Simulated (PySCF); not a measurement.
Job file and geometry (Å, from PBE0-D3(BJ)/def2-SVP) of an NMR shielding run on SMILES [NH2][Nb]([NH2])([NH2])=[Se], H$_{6}$N$_{3}$NbSe, GIAO PBE0/pcSseg-1 Nb:def2-TZVP NMR shielding, core potentials past Kr, else non-relativistic, gas phase (PySCF 2.14.0, density-fitted response routines); density fitting, a coarse starting grid and PySCF grid level 2 are the driver's defaults:

```
$ OMP_NUM_THREADS=1 python probes_run.py task.json out

{"job": {"kind": "nmr", "xc": "PBE0", "basis": {"default": "pcSseg-1", "Nb": "def2-TZVP"}}, "charge": 0, "multiplicity": 1}
Nb     0.062240     0.043448     0.433842
Se     0.346422     0.302727     2.697559
N      1.799971    -0.061503    -0.474222
H      1.992897     0.345271    -1.386676
H      2.671998    -0.331301    -0.024733
N     -0.934911     1.558942    -0.317236
H     -0.994258     2.477337     0.117279
H     -1.633535     1.482200    -1.052999
N     -0.936697    -1.602505     0.050557
H     -0.742024    -2.220043    -0.734451
H     -1.534042    -2.080064     0.721970
```

**Question.** Write the output of this run.

**Answer.** 
```
coarse grid: 45696 points
cycle   1  E = -2620.4382133564  dE = -1.666e+00  |g| = 4.874e+00  |ddm| = 5.461e+00
cycle   2  E = -2592.9580290314  dE =  2.748e+01  |g| = 8.962e+00  |ddm| = 1.771e+01
cycle   3  E = -2625.0375897555  dE = -3.208e+01  |g| = 1.740e+00  |ddm| = 1.698e+01
cycle   4  E = -2625.0994079019  dE = -6.182e-02  |g| = 1.829e+00  |ddm| = 2.368e+00
cycle   5  E = -2625.7470719124  dE = -6.477e-01  |g| = 4.702e-01  |ddm| = 1.068e+00
cycle   6  E = -2625.8074072500  dE = -6.034e-02  |g| = 1.331e-01  |ddm| = 5.361e-01
cycle   7  E = -2625.8111942394  dE = -3.787e-03  |g| = 3.101e-02  |ddm| = 1.315e-01
cycle   8  E = -2625.8112749164  dE = -8.068e-05  |g| = 8.271e-03  |ddm| = 2.472e-02
cycle   9  E = -2625.8112999437  dE = -2.503e-05  |g| = 2.832e-03  |ddm| = 1.161e-02
cycle  10  E = -2625.8113016452  dE = -1.702e-06  |g| = 1.516e-03  |ddm| = 2.132e-03
final grid: 92688 points
cycle  11  E = -2625.8112461023  dE =  4.077e-06  |g| = 4.201e-03  |ddm| = 4.701e-03
cycle  12  E = -2625.8112049722  dE =  4.113e-05  |g| = 1.300e-02  |ddm| = 1.367e-02
cycle  13  E = -2625.8112505866  dE = -4.561e-05  |g| = 1.067e-03  |ddm| = 1.068e-02
cycle  14  E = -2625.8112508493  dE = -2.627e-07  |g| = 5.322e-05  |ddm| = 7.376e-04
cycle  15  E = -2625.8112508501  dE = -7.535e-10  |g| = 1.183e-05  |ddm| = 4.766e-05
converged SCF energy = -2625.8112508501

GIAO shielding tensors (ppm)
atom      isotropic    diamagn.    paramagn.     s11        s22        s33       span
  0 Nb         nan         nan         nan        nan        nan        nan        nan
  1 Se    -456.168    3004.085   -3460.253  -1643.394  -1620.161   1895.050   3538.444
  2 N       97.522     320.568    -223.045   -129.273    202.996    218.844    348.117
  3 H       25.871      30.791      -4.920     22.998     26.389     28.225      5.227
  4 H       24.962      29.946      -4.984     21.894     25.520     27.471      5.577
  5 N       97.770     320.527    -222.757   -128.262    202.947    218.624    346.886
  6 H       24.956      29.953      -4.997     21.950     25.512     27.405      5.455
  7 H       25.898      30.782      -4.884     23.004     26.371     28.317      5.313
  8 N       97.359     320.512    -223.153   -129.638    202.969    218.746    348.384
  9 H       25.879      30.766      -4.888     22.960     26.335     28.341      5.381
 10 H       24.912      29.932      -5.021     21.895     25.495     27.345      5.450
```

**Question.** Turn these shieldings into chemical shifts. Chemical shifts δ = σref − σ; 77Se (σ = 1769.71 ppm) against Me2Se; NH3 for 15N (σ = 265.67 ppm); 1H (σ = 31.27 ppm) vs TMS, all at this level.

**Answer.** Averaging equivalent atoms: Se 1: 2226; N 2/5/8: 168.1; H 3/4/6/7/9/10: 5.85 ppm. No reference was computed at this level for Nb. Experimental scales use liquid or dissolved standards, which lie at an offset from isolated NH3 (liquid NH3: subtract about 20 ppm). Unscaled 15N shifts of sp2 nitrogen come out 20 to 40 ppm too high even then.

Nb is described by an effective core potential, so it has no shielding of its own here; spin–orbit effects on the atoms bonded to it, which can be large, are absent, and the values of these neighbours are rough. Relativistic effects, spin–orbit coupling among them, are left out; they matter for Se and for the light atoms bonded to it.

Size and cost of the density-fitted run: 162 basis functions, 23 s wall time on 1 thread of an Arm Neoverse V2, shared host; peak memory 1.1 GiB.
